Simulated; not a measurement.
The numbers below are computed, except where a source is named.
All-electron atom: Sb XIV in [Ar] 3d10 4s2 4p(1/2: 1, 3/2: 4) 4d(3/2: 3, 5/2: 0) (not the ground configuration). Level of theory: Dirac Kohn-Sham, relativistic LDA (MacDonald-Vosko exchange, VWN5 correlation), spin-unpolarised, spherical densities, finite nucleus; Fermi nuclear charge, rms radius 4.6802 fm (a radial shooting solver on a logarithmic mesh with Libxc functionals).

Normalised radial functions P(r) = r R(r) (large component), r in bohr:

r	4p1/2
0.001257	0.0040
0.001624	0.0056
0.002081	0.0078
0.002688	0.0111
0.003444	0.0159
0.004449	0.0232
0.005701	0.0338
0.007364	0.0498
0.009437	0.0724
0.01219	0.1058
0.01562	0.1509
0.02018	0.2131
0.02586	0.2887
0.03314	0.3747
0.0428	0.4597
0.05485	0.5108
0.07085	0.4884
0.0908	0.3485
0.1173	0.0593
0.1503	-0.3192
0.1942	-0.6685
0.2488	-0.7621
0.3214	-0.4429
0.4118	0.2226
0.532	0.9601
0.6817	1.3282
0.8736	1.1834
1.128	0.7045
1.446	0.2799
1.868	0.0642
2.394	0.0082

4p1/2: eigenvalue -361.77 eV, 2 radial nodes at r = 0.122, 0.382 bohr, <r> = 0.765 bohr, 90 % of the charge inside 1.10 bohr.

The calculation behind this took 0.13 s (wall time) on one thread (processor not recorded).
